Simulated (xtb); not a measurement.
Ga(H)2(NMe2) (C2H8GaN), SMILES C[N](C)[GaH2]. All values are semi-empirical tight-binding results from xtb (GFN2-xTB unless named), good for trends rather than for accurate numbers. Geometry optimised at GFN2-xTB. The structure was generated by enumeration; whether it is a known compound was not checked.

For metal compounds this method's bond lengths and energies can be far off.

**Question.** Estimate the properties. (Estimate from the structure and the level; the computed values follow.)

**Answer.** 
```
Item                                          Result
-------------------------------------  -------------
point group as xtb finds it                      C2v
orbital gap                                  3.66 eV
zero-point energy                      56.5 kcal/mol
G − E(el) at 298.15 K (modified RRHO)  37.8 kcal/mol
```
